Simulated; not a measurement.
Species: Cm0.5+. Configuration: [Rn] 5f7.5 6d1 7s1 (fractional occupations, a model configuration). All-electron calculation, scalar-relativistic Kohn-Sham, PBE, spin-unpolarised, spherical densities, point nucleus. Program: a radial shooting solver on a logarithmic mesh with Libxc functionals.

Normalised radial functions P(r) = r R(r), r in bohr:

```
   r/bohr * 5p, o 5d, + 5f (the largest magnitude, 1.44, reaches the edge; | marks zero, & curves that meet)
0.0005249                             &
0.0008483                             &
 0.001371                             &
 0.002216                             &
 0.003552                             &*
  0.00574                             & *
 0.009277                             &  *
  0.01499                             +o    *
  0.02423                             + o     *
  0.03916                             +    o*
  0.06328                          *  |+       o
   0.1014                  *          |   +    o
   0.1639                         o   |*      +
   0.2649               o             |       +       *
   0.4282                    *      + |   o
    0.692  *           +              |                       o
    1.118            +      *         |              o
    1.807                   +        *|  o
    2.897                         +   &
    4.682                            +&
    7.567                             &
    12.23                             &
```

5p: eigenvalue -247.57 eV, 3 radial nodes at r = 0.0564, 0.161, 0.379 bohr, <r> = 0.693 bohr, 90 % of the charge inside 0.984 bohr. 5d: eigenvalue -121.22 eV, 2 radial nodes at r = 0.147, 0.398 bohr, <r> = 0.805 bohr, 90 % of the charge inside 1.17 bohr. 5f: eigenvalue -7.504 eV, 1 radial node at r = 0.400 bohr, <r> = 1.26 bohr, 90 % of the charge inside 2.05 bohr.

Time and hardware: the run behind this needed 0.28 s of wall time on one thread (processor not recorded).
